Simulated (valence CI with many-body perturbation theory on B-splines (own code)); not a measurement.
## From CI to CI+MBPT in Cf⁷⁷⁺

Computed by configuration interaction combined with many-body perturbation theory (CI+MBPT): three valence electrons over a frozen Dirac-Fock core [Ar], a basis of 9 s, 9 p, 10 d, 8 f, 5 g, 3 h, 1 i functions for each j, with the one-electron correlation potential Σ1, the two-electron term Σ2, the three-electron term Σ3, Breit, model QED; selected CI, second order for the rest (own B-spline code, finite nucleus).

The last digits are not significant, and no measured levels were compared; by estimate large intervals hold to a few tenths of a per cent, small ones and those within an open d or f shell to about a per cent. Only levels of the ground parity were solved; by the run's estimate the other parity begins above the list, which can be wrong where configurations are misplaced.

Each rung adds one term. CI alone is the Dirac-Coulomb CI over the frozen core; QED comes last and gives the full result, which names the levels. Energies are above (3d3/2^3) J=3/2 on the same rung, in eV.

Levels are named by their leading jj configuration (3d3/2^4 stands for four electrons in 3d with j = 3/2), which in mixed levels can hold well under half, so a name can repeat and another be missing. Letters in brackets count levels of one name in rising energy.

```tsv
Level	CI alone	+ Σ1	+ Σ2	+ Σ3	+ Breit	Full
(3d3/2^2 3d5/2) J=5/2 [a]	267.19	267.83	268.57	268.58	263.01	263.66
(3d3/2^2 3d5/2) J=3/2	275.07	275.71	276.15	276.28	271.50	272.15
(3d3/2^2 3d5/2) J=9/2	282.93	283.57	284.32	284.31	274.66	275.31
(3d3/2^2 3d5/2) J=7/2	283.96	284.60	285.14	285.15	276.85	277.51
(3d3/2^2 3d5/2) J=1/2	283.58	284.23	284.41	284.58	279.16	279.81
(3d3/2^2 3d5/2) J=5/2 [b]	319.95	320.60	320.42	320.47	315.51	316.16
```

(1) How does the ionisation energy move along the ladder, and which term matters most?

Results:

(1) CI alone 10337, + Σ1 10340, + Σ2 10346, + Σ3 10346, + Breit 10332, + QED 10333 eV. The largest step is Breit, -14 eV. NIST lists 10330 ± 120 eV (theoretical).

Time and hardware: the calculation behind this took 32 s of wall time on one thread of Intel Xeon at 2.6 GHz (Ice Lake). The host was shared with other jobs.
